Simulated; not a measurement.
The gradient vanishes at this geometry of In2H4.

```xyz
6

In     0.0000     0.0000    -1.3900
In     0.0000     0.0000     1.3900
H      1.4775     0.0000    -2.3281
H     -1.4775     0.0000    -2.3281
H      0.0000     1.4775     2.3281
H      0.0000    -1.4775     2.3281
```
Charge 0, spin multiplicity 1.

Q: A frequency calculation with PBE/def2-TZVP with def2 ECPs, restricted as run follows. What does it show?

A: Minimum. Vibrational wavenumbers (cm⁻¹): 156, 172, 236, 236, 448, 448, 551, 630, 1683, 1698, 1698, 1698. Spin–orbit coupling is left out, which matters for heavy atoms.
